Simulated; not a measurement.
A set of 12 reactions (ligand exchange), with CCSD(T)/CBS values in kJ/mol:

```
                                                                  reaction      ΔE
`FC(F)C[SiH3]` + `[OH][Mg][O][SiH3]` → `[SiH3][O][Mg][O][SiH3]` + `CC(F)F`  -135.0
                   `C#[C][GeH2][GaH2]` + H–F → `C#[C][GeH2][F]` + `[GaH3]`    -9.2
`F[SiH2][S][GeH3]` + `O[SiH](Cl)Cl` → `F[SiH2]O[SiH](Cl)Cl` + `[SH][GeH3]`   -52.0
                       `OB(S)O[SiH3]` + `CNCO` → `CN([SiH3])CO` + `OB(O)S`    40.3
          `[SiH3][SiH](Cl)Br` + `C/N=C\N` → `C/N=C/N[SiH3]` + `Cl[SiH2]Br`   -60.1
                   `N[SiH2]/C=C/[SiH3]` + `SS` → `N[SiH2]SS` + `C=C[SiH3]`   -69.2
  `[SiH3][N]([SiH3])[AlH][SH]` + CH₃OH → `C[O][AlH][SH]` + `[SiH3]N[SiH3]`   -29.6
        `[CH3][Ga]([Cl])[SeH]` + `N=C=O` → `[CH3][Ga]([Cl])[N]=C=O` + H₂Se    23.0
          `[SiH3][SiH](Cl)Br` + `N=C(F)F` → `FC(F)=N[SiH3]` + `Cl[SiH2]Br`   -45.9
          `[SiH3][AsH][SiH3]` + `NB(N)O` → `NB(N)O[SiH3]` + `[SiH3][AsH2]`   -56.8
             `[CH3][AlH][SiH](O)F` + CH₃SH → `CS[SiH](O)F` + `[CH3][AlH2]`   -83.8
`OB(S)O[SiH3]` + `[OH][SnH]([F])[F]` → `[F][SnH]([F])[O][SiH3]` + `OB(O)S`   -12.8
```

Computed with an electronic-structure code on PBE0-D4/def2-TZVP structures; ΔE is electronic, products minus reactants. CBS: MP2 limit from def2 TZ/QZ plus the TZ coupled-cluster correction, frozen cores. This one scheme is used for every species. Double bonds are as drawn, so ΔE can hold a change between cis and trans. Functionals use def2-TZVPP. B3LYP here is the variant with VWN-RPA as its local correlation; programs differ in this. def2 core potentials past Kr. For As, Br, Ga, Ge, Mg, Se, Sn outer-core shells are correlated without core-valence functions, which leaves a few kJ/mol of doubt a bond. Scalar relativity is left out up to krypton. Each species was taken in one conformer, which may not be the lowest.

(1) Give the mean, mean absolute and largest difference (level minus CCSD(T)/CBS, kJ/mol) for: PBE-D4, PBE0-D4, ωB97X-V, PBE, r2SCAN, PBE0, B3LYP, HF/def2-TZVPP, MP2/def2-TZVPP, SCS-MP2/def2-TZVPP, CCSD/def2-TZVPP, CCSD(T)/def2-TZVPP, MP2/def2-QZVPP, CCSD/CBS(def2). (An estimate is asked.)

The largest T1 diagnostic in the set is 0.018, for `N=C=O` (customary mark 0.02).

CCSD(T)/CBS is a level of theory with its own doubt, and the functionals carry their triple-zeta basis error, so these figures describe this set and don't rank the functionals.

Answers

(1) The calculation gave: 
```json
{"level": "PBE-D4", "mean": "9.7", "mean absolute": "10.9", "largest": "20.5"}
{"level": "PBE0-D4", "mean": "6.6", "mean absolute": "7.2", "largest": "14.3"}
{"level": "ωB97X-V", "mean": "-1.2", "mean absolute": "3.9", "largest": "-18.2"}
{"level": "PBE", "mean": "8.4", "mean absolute": "10.4", "largest": "19.5"}
{"level": "r2SCAN", "mean": "1.0", "mean absolute": "4.3", "largest": "-11.9"}
{"level": "PBE0", "mean": "5.4", "mean absolute": "6.8", "largest": "13.2"}
{"level": "B3LYP", "mean": "-2.6", "mean absolute": "6.1", "largest": "-18.1"}
{"level": "HF/def2-TZVPP", "mean": "-14.3", "mean absolute": "17.6", "largest": "-38.2"}
{"level": "MP2/def2-TZVPP", "mean": "-3.0", "mean absolute": "3.5", "largest": "-9.2"}
{"level": "SCS-MP2/def2-TZVPP", "mean": "-5.8", "mean absolute": "6.1", "largest": "-15.6"}
{"level": "CCSD/def2-TZVPP", "mean": "-2.9", "mean absolute": "4.3", "largest": "-9.4"}
{"level": "CCSD(T)/def2-TZVPP", "mean": "-1.2", "mean absolute": "2.5", "largest": "-6.7"}
{"level": "MP2/def2-QZVPP", "mean": "-2.7", "mean absolute": "3.2", "largest": "-9.8"}
{"level": "CCSD/CBS(def2)", "mean": "-1.7", "mean absolute": "2.4", "largest": "-4.5"}
```

Wall times of runs on species here (2 to 14 atoms): PBE-D4/def2-TZVPP single point (44 runs), 0.2 to 4.3 s each on 2 to 4 threads; PBE0-D4/def2-TZVPP single point (44 runs), 0.15 to 8.5 s each on 2 to 4 threads; MP2/def2-QZVPP single point (34 runs), 6 to 47 s each on 2 to 4 threads; PBE0-D4/def2-TZVP relaxation (44 runs), 0.76 s to 2.4 min each on 2 to 4 threads; CCSD(T)/def2-TZVPP single point (44 runs), 0.25 s to 14 min each on 2 to 4 threads, plus one NVIDIA H100 GPU for 2 of the runs; PBE0-D4/def2-TZVP vibrational analysis (40 runs), 1.2 s to 3.2 min each on 2 to 4 threads. They ran on various AMD EPYC, Arm Neoverse and Intel Xeon processors (where recorded). Some hosts and some GPUs were shared with other jobs. The program was a development build.
